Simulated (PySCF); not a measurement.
# Steps of a relaxation of [La(MeCOO)]2+

[La(MeCOO)]2+ (singlet). PySCF 2.14.0, RKS BP86, La def2-SVP with ECP46, O def2-SVP, C def2-SVP, H def2-SVP; non-relativistic Hamiltonian with scalar-relativistic core potentials where named; density fitting; no spin-orbit coupling. Origin of the start: template. Columns: position (Å) and force (eV/Å). Energies are counted from the last step; some of the 7 steps are shown. Forces carry noise of the integration grid, about 0.01 to 0.03 eV/Å.

Run from Python with OMP_NUM_THREADS=2. Where DIIS fails, smearing, a level shift and second-order steps follow.
It took 25 s on 2 threads of Arm Neoverse V2, on a shared host, from the converged density of the start.

```xyz
8
step 0  E = 0.968 eV
La    0.0000    0.0000   -0.8954     0.01    0.00    3.72
O     1.1000    0.0000    1.4162     0.91    0.00   -3.19
O    -1.1000    0.0000    1.4162    -0.86    0.00   -3.13
C     0.0000    0.0000    2.0462     0.01    0.00    3.08
C     0.0000    0.0000    3.5562    -0.52    0.00   -1.18
H    -1.0277    0.0000    3.9195    -0.53    0.00    0.21
H     0.5138   -0.8900    3.9195     0.49   -0.51    0.25
H     0.5138    0.8900    3.9195     0.49    0.51    0.25
```

```xyz
8
step 2  E = 0.062 eV
La    0.0087    0.0000   -0.6724     0.01    0.00    0.34
O     1.0944    0.0000    1.3059    -0.37    0.00    0.93
O    -1.1002    0.0000    1.2960     0.37    0.00    0.88
C    -0.0082    0.0000    2.0728    -0.07    0.00   -2.09
C    -0.0291    0.0000    3.5294     0.19    0.00    0.46
H    -1.0693    0.0000    3.9303     0.26    0.00   -0.14
H     0.5518   -0.8892    3.9178    -0.20    0.30   -0.19
H     0.5518    0.8892    3.9178    -0.20   -0.30   -0.19
```

```xyz
8
step 4  E = 0.001 eV
La    0.0148    0.0000   -0.6318     0.01    0.00   -0.13
O     1.0967    0.0000    1.3410     0.05    0.00    0.03
O    -1.1081    0.0000    1.3228    -0.04    0.00    0.03
C    -0.0137    0.0000    2.0530    -0.02    0.00    0.08
C    -0.0266    0.0000    3.5179    -0.01    0.00   -0.01
H    -1.0579    0.0000    3.9145     0.00    0.00    0.01
H     0.5473   -0.8816    3.8901     0.01   -0.01   -0.01
H     0.5473    0.8816    3.8901     0.01    0.01   -0.01
```

Problem. Where does the relaxation end?

Solution. It converges at step 6 in Cs:
```xyz
8
step 6  E = 0
La    0.0173    0.0000   -0.6369
O     1.0962    0.0000    1.3429
O    -1.1091    0.0000    1.3223
C    -0.0155    0.0000    2.0544
C    -0.0273    0.0000    3.5189
H    -1.0577    0.0000    3.9187
H     0.5481   -0.8822    3.8887
H     0.5481    0.8822    3.8887
```

Problem. How did the contacts change?

Solution. 
```tsv
contact	start (Å)	end (Å)
La1–O2 (MeCOO)	2.560	2.255
```
